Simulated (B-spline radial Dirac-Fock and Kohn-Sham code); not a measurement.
## Form factor and incoherent scattering function of Am³⁰⁺

System: Am³⁰⁺ in the configuration 1s2 2s2 2p6 3s2 3p6 3d10 4s2 4p6 4d10 4f14 5s2 5p3.

Model: configuration-average Dirac-Fock orbitals. Program: a B-spline atomic structure program. f₀ is the Fourier transform of the spherical electron density, S the Waller-Hartree incoherent function, and s = sin θ/λ. The electron scattering factor follows from the Mott-Bethe formula f_e = 0.023934 Å⁻¹·(Z − f₀)/s².

| s (Å⁻¹) | f₀ | S | f_e (Å) |
| --- | --- | --- | --- |
| 0 | 65.000 | 0.000 | – |
| 0.05 | 64.882 | 0.102 | 288.340 |
| 0.1 | 64.529 | 0.405 | 72.929 |
| 0.15 | 63.950 | 0.896 | 33.029 |
| 0.2 | 63.155 | 1.555 | 19.054 |
| 0.25 | 62.160 | 2.359 | 12.576 |
| 0.3 | 60.984 | 3.281 | 9.046 |
| 0.35 | 59.648 | 4.294 | 6.907 |
| 0.4 | 58.175 | 5.370 | 5.509 |
| 0.45 | 56.588 | 6.488 | 4.540 |
| 0.5 | 54.913 | 7.628 | 3.838 |
| 0.6 | 51.389 | 9.917 | 2.899 |
| 0.7 | 47.772 | 12.157 | 2.307 |
| 0.8 | 44.202 | 14.311 | 1.900 |
| 0.9 | 40.779 | 16.366 | 1.602 |
| 1 | 37.570 | 18.319 | 1.375 |
| 1.1 | 34.608 | 20.168 | 1.195 |
| 1.2 | 31.908 | 21.919 | 1.049 |
| 1.4 | 27.276 | 25.149 | 0.827 |
| 1.6 | 23.579 | 28.076 | 0.668 |
| 1.8 | 20.685 | 30.770 | 0.549 |
| 2 | 18.457 | 33.286 | 0.458 |
| 2.5 | 14.893 | 38.936 | 0.307 |
| 3 | 12.731 | 43.530 | 0.219 |
| 3.5 | 10.935 | 47.012 | 0.164 |
| 4 | 9.281 | 49.636 | 0.128 |
| 5 | 6.752 | 53.388 | 0.084 |
| 6 | 5.383 | 56.012 | 0.060 |

f₀ starts at the number of electrons, 65, and has fallen to half at s ≈ 1.18 Å⁻¹. The sum of ⟨r²⟩ over the electrons is 6.430 bohr². For an ion f_e diverges as s goes to zero, because of the net charge.

Values without a named source are computed, but for edge energies of neutral atoms, which are taken from tables.
